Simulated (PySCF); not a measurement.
A series of substituents X on one scaffold: SiH2Cl-X. Gas-phase values, no solvent. One relaxed conformer stands for each flexible species; it need not be the lowest. Strings in code marks are SMILES.

Method: PBE0-D4/def2-TZVP (PySCF 2.14.0). All candidates: neutral, multiplicity 1. 

The HOMO–LUMO gap is 8.28 eV and the LUMO is -1.38 eV. The HOMO is -9.66 eV.

**Question.** Name which member has these values.
A. `NC(=O)[SiH2]Cl` (O–C–Si–Cl torsion 180°)
B. `O=C(O)[SiH2]Cl` (Si–C–O–H torsion -180°, O–C–Si–Cl torsion 179°)
C. `S=C[SiH2]Cl` (S–C–Si–Cl torsion 180°)
D. `N#C[SiH2]Cl`

**Answer.** D, `N#C[SiH2]Cl`. The others give `S=C[SiH2]Cl` (S–C–Si–Cl torsion 180°): 3.71 eV, -3.15 eV, -6.85 eV; `NC(=O)[SiH2]Cl` (O–C–Si–Cl torsion 180°): 6.83 eV, -0.52 eV, -7.35 eV; `O=C(O)[SiH2]Cl` (Si–C–O–H torsion -180°, O–C–Si–Cl torsion 179°): 7.12 eV, -1.03 eV, -8.14 eV
